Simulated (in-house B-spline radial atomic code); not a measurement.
Settings and results of a run for Bh⁹¹⁺. Method: Dirac-Hartree-Fock, average of the jj configuration, Fermi nucleus of rms radius 5.97332 fm. Calculated with a B-spline radial code for spherical atoms.

In the input, a minus or plus after the letter marks the j = l - 1/2 or j = l + 1/2 subshell.

Command:
```bash
python run_scf.py task.json out
```
Settings (nuclear radius in fm, mass in u):
```
Z                107
configuration    1s2 2s2 2p6 3s2 3p-2 3p+2
hamiltonian      dirac
method           hf
spin_polarised   False
nucleus          fermi
rms_radius       5.97332
atomic_mass      270.13337
speed_of_light   137.035999084
```

Output (hartree, bohr):
```
 radial grid: 51 intervals, B-splines of order 8, outer radius 0.7525 bohr

 iter        energy (Eh)    residual
    1      -29790.829785    2.12e+01
    2      -29849.760098    6.51e-01
    3      -29849.818555    3.14e-01
    4      -29849.832137    1.51e-01
    5      -29849.836240    5.52e-03
    6      -29849.836246    5.00e-06
    7      -29849.836246    3.22e-08

 total energy                    -29849.83625
 kinetic                           44093.6697
 electron-nucleus                 -75859.3586
 electron-electron                  1915.8526

 first-order corrections (not in the total)
   Gaunt                            58.6506
   retardation                      -5.0698
   frequency dependence             -1.7167
   self-energy                      66.9210
   Uehling                         -22.0136
   Wichmann-Kroll                    1.3511
   recoil                            0.0379

 orbital      occ     eigenvalue          <r>       <r^2>       <1/r>       r_max    small
 1s1/2      2.000     -6601.1521    0.0106926 0.000164999      166.16    0.005947  1.83e-01
 2s1/2      2.000     -1583.5950    0.0435595  0.00232251     44.1472     0.03763  4.53e-02
 2p1/2      2.000     -1549.5007    0.0342742  0.00152646     44.3211     0.02531  4.56e-02
 2p3/2      4.000     -1234.7696    0.0464333  0.00262576     27.4969     0.03626  3.59e-02
 3s1/2      2.000      -624.8224     0.109712   0.0139192     16.6063      0.1045  1.75e-02
 3p1/2      2.000      -611.9004     0.101353    0.012114     16.5577     0.09524  1.74e-02
 3p3/2      2.000      -526.4821     0.119858   0.0167111     11.9724      0.1144  1.49e-02
```


For the Dirac Hamiltonian the kinetic term is c α·p + (β - 1)c².

The run behind this took 0.22 s on one thread (processor not recorded).
